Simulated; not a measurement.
Values are calculated unless marked as measured or tabulated.
Charge is removed step by step from the 6d up level of Db3+, starting from [Rn] 5f14 6d(up 2, down 0). Code: a radial shooting solver on a logarithmic mesh with Libxc functionals. Model: scalar-relativistic Kohn-Sham, SCAN, spin-polarised, spherical densities, finite nucleus; meta-GGA in the generalised Kohn-Sham scheme; Fermi nuclear charge, rms radius 5.96 fm (estimated from 0.836 A^(1/3) + 0.57 fm).

removed (e)  E - E(0) (eV)  eigenvalue (eV)  E minus straight line (eV)
0                    0.000          -28.288                       0.000
0.1                  2.878          -29.304                      -0.468
0.2                  5.858          -30.328                      -0.833
0.3                  8.941          -31.359                      -1.095
0.4                 12.128          -32.397                      -1.253
0.5                 15.418          -33.442                      -1.309
0.6                 18.813          -34.493                      -1.259
0.7                 22.314          -35.552                      -1.103
0.8                 25.921          -36.616                      -0.842
0.9                 29.633          -37.686                      -0.475
1                   33.453          -38.761                       0.000

Removing the whole electron costs 33.453 eV by Delta-SCF, against 28.288 eV from minus the eigenvalue at the starting occupation. Slater's transition state (half an electron removed) gives 33.442 eV. Integrating minus the eigenvalue over the occupation (Janak's theorem) gives 33.469 eV. In this scalar-relativistic scheme the density is built from large components alone, so the theorem holds only approximately. The mean slope of the eigenvalue, de/dn, is 10.5 eV per electron. Ionisation energy of Db3+ in the NIST Atomic Spectra Database: 33 eV (theoretical).

Beside tabulated values, note that scalar-relativistic runs lack spin-orbit coupling.

Run times: 11 timed runs behind this needed 0.41 s of wall time each, on one thread (processor not recorded).
